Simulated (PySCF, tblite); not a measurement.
Isomers of C7H10F (doublet state), one GFN2-xTB conformer each. Single-point energies are computed at B3LYP/pcH-1 (PySCF, gas phase, no added dispersion term), electronic only. GFN2-xTB treats the open shell by occupation alone, and not every SCF solution was tested for stability.

**Question.** Rank them by B3LYP/pcH-1 energy, lowest first (kJ/mol).
A. `[CH3:1][C:2]1=[CH:3][C@H:4]([CH:5][F:6])[CH2:7][CH2:8]1` (doublet state) with C3–C4–C5–F6 92°, C2–C3–C4–C5 106°, C3–C4–C7–C8 18°, C4–C7–C8–C2 -17°, C1–C2–C8–C7 -171°
B. `C[C@]12C[CH][C@](F)(C1)C2` [radical]
C. `[CH3:1][C@@H:2]1[CH:3]=[C:4]([F:5])[CH2:6][CH:7][CH2:8]1` (doublet state) with C1–C2–C3–C4 -95°, C3–C4–C6–C7 -4°, C4–C6–C7–C8 -22°, C6–C7–C8–C2 50°
D. `[CH2:1][C@@H:2]1[CH2:3][C@@H:4]([F:5])/[C:6]1=[CH:7]/[CH3:8]` (doublet state) with H–C1–C2–C3 -150° and 38°
E. `[CH2:1]=[CH:2][C:3](=[CH2:4])[C:5]([CH3:6])[CH2:7][F:8]` (doublet state) with C1–C2–C3–C4 -132°, C2–C3–C5–C6 -176°, C3–C5–C7–F8 136°
F. `[CH2:1][C@:2]12[CH2:3][CH2:4][C@:5]([F:6])([CH2:7]1)[CH2:8]2` (doublet state) with H–C1–C2–C3 179° and -1°
G. `[CH3:1][C:2]1=[CH:3][C@@H:4]([CH2:5][F:6])[CH:7][CH2:8]1` (doublet state) with C3–C4–C5–F6 -71°

**Answer.** C (0.0), G (14.4), A (24.9), E (39.3), F (72.9), B (77.3), D (110.3).

As drawn, the highest has a four-membered ring, which the lowest lacks. Neighbours under 21 kJ/mol apart (C[C@@H]1C=C(F)C[CH]C1 and CC1=C[C@@H](CF)[CH]C1; CC1=C[C@@H](CF)[CH]C1 and CC1=C[C@H]([CH]F)CC1; CC1=C[C@H]([CH]F)CC1 and C=CC(=C)[C](C)CF; [CH2][C@]12CC[C@](F)(C1)C2 and C[C@]12C[CH][C@](F)(C1)C2) can change places with a better method, another conformer or zero-point energy. GFN2-xTB itself gives, in the same order: 0.0, 12.8, 13.7, 81.5, 15.9, 11.8, 96.3. Both levels put the same isomer lowest; measured from each level's own lowest isomer, the values differ by up to 65.5 kJ/mol (C[C@]12C[CH][C@](F)(C1)C2: 11.8 against 77.3).

**Question.** What happens when harmonic zero-point energies from GFN2-xTB frequencies are added?

**Answer.** 
| SMILES | ZPE (kJ/mol) | electronic (kJ/mol) | with ZPE (kJ/mol) |
| --- | --- | --- | --- |
| C[C@@H]1C=C(F)C[CH]C1 | 388.6 | 0.0 | 0.0 |
| CC1=C[C@@H](CF)[CH]C1 | 385.3 | 14.4 | 11.1 |
| CC1=C[C@H]([CH]F)CC1 | 389.4 | 24.9 | 25.7 |
| C=CC(=C)[C](C)CF | 380.5 | 39.3 | 31.2 |
| [CH2][C@]12CC[C@](F)(C1)C2 | 391.9 | 72.9 | 76.3 |
| C[C@]12C[CH][C@](F)(C1)C2 | 391.0 | 77.3 | 79.8 |
| [CH2][C@@H]1C[C@@H](F)/C1=C/C | 382.3 | 110.3 | 104.0 |

The zero-point energies span 11.4 kJ/mol. The order is unchanged.

Wall times with 18 atoms in the input: PySCF (7 runs), 70 s to 2.1 min each. They ran on one thread of various AMD EPYC and Arm Neoverse processors. The hosts were shared with other jobs, which can slow a run.
